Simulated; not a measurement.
`S[PH][GaH2]` + H₂Se → `[GaH2][SeH]` + `PS` at 500 K and 1 bar (cleavage of the Ga–P bond).

Gas-phase electronic energies from the program, PBE0-D4/def2-TZVP geometries. CBS: MP2 limit from def2 TZ/QZ plus the TZ coupled-cluster correction, frozen cores. This one scheme is used for every species. For Ga, Se outer-core shells are correlated without core-valence functions, which leaves a few kJ/mol of doubt a bond. Scalar relativity is left out up to krypton. One conformer a species, not always the lowest. Close contacts that the SMILES don't draw, and that count in the energies: Ga···S 2.53 Å in `S[PH][GaH2]`.

```csv
species,CCSD(T)/CBS energy (Eh),H − E (kJ/mol),S (J/(mol·K))
`S[PH][GaH2]`,-2665.06354,126.1,372.3
H₂Se,-2401.89790,53.1,237.8
`[GaH2][SeH]`,-4326.46797,84.9,327.9
`PS`,-740.51379,96.2,298.4
```

H − E and S are ideal-gas, rigid-rotor, harmonic terms from PBE0-D4/def2-TZVP, for one conformer and one mirror image of each species. 1 Eh = 2625.50 kJ/mol, R = 8.31446 J/(mol·K).

Question: By hand: ΔE, ΔH, ΔS and ΔG.

Answer: ΔE = (-4326.46797) + (-740.51379) − (-2665.06354) − (-2401.89790) = -0.02032 Eh = -53.4 kJ/mol. Δ(H − E) = 84.9 + 96.2 − 126.1 − 53.1 = 1.9, so ΔH = -51.5 kJ/mol. ΔS = 327.9 + 298.4 − 372.3 − 237.8 = 16.2 J/(mol·K). ΔG = -51.5 − 500 × (16.2)/1000 = -59.6 kJ/mol.

Question: By hand: the equilibrium constant, and the temperature at which ΔG would vanish if ΔH and ΔS stayed fixed.

Answer: log₁₀ K = −ΔG/(RT ln 10) = 6.2. ΔH and −TΔS have one sign here, so there is no such temperature.

ΔH outweighs TΔS. A doubt of 5 kJ/mol in ΔE shifts log₁₀ K by 0.5 here. Other conformers and mirror images would add mixing entropy, several J/(mol·K) or more a flexible species. These are equilibria of isolated gas molecules and say nothing of rates. Largest T1 diagnostic: 0.014 (customary marks: 0.02 for closed shells, 0.045 for open ones).

Wall times of runs on species here (3 to 7 atoms): PBE0-D4/def2-TZVP relaxation (4 runs), 3.7 to 18 s each; PBE0-D4/def2-TZVP vibrational analysis (4 runs), 4.5 to 51 s each. They ran on 2 threads of various AMD EPYC and Arm Neoverse processors (where recorded). Some hosts were shared with other jobs. The program was a development build.
